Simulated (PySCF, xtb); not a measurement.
C2H7BFN, SMILES CNB(F)C.

Geometry optimised at B3LYP-D3(BJ)/def2-SVP. The structure was generated by enumeration, and PubChem lists no compound with its InChIKey, so it may never have been made. The values are those of a single conformer.

Level of theory: C-PCM-ωB97X/def2-SVP (PySCF 2.14.0).

The values are the electrostatic part of the solvation free energy, E(continuum) − E(gas) at the gas-phase geometry, in a cavity of scaled van der Waals radii (PySCF's table); cavitation and dispersion terms are not included. In vacuum the orbital gap is 13.65 eV. The dipole moment in vacuum is 2.19 D.

```
solvent         ε  ΔG(elec) (kcal/mol)  dipole (D)  gap (eV)
----------  -----  -------------------  ----------  --------
water       78.36                 -3.1        2.72     13.75
2-propanol  19.26                 -3.0        2.70     13.75
benzene      2.27                 -1.7        2.46     13.72
```

For comparison, GFN2-xTB/ALPB(water) (xtb, at the GFN2-xTB geometry, all terms of that model) gives -3.4 kcal/mol.
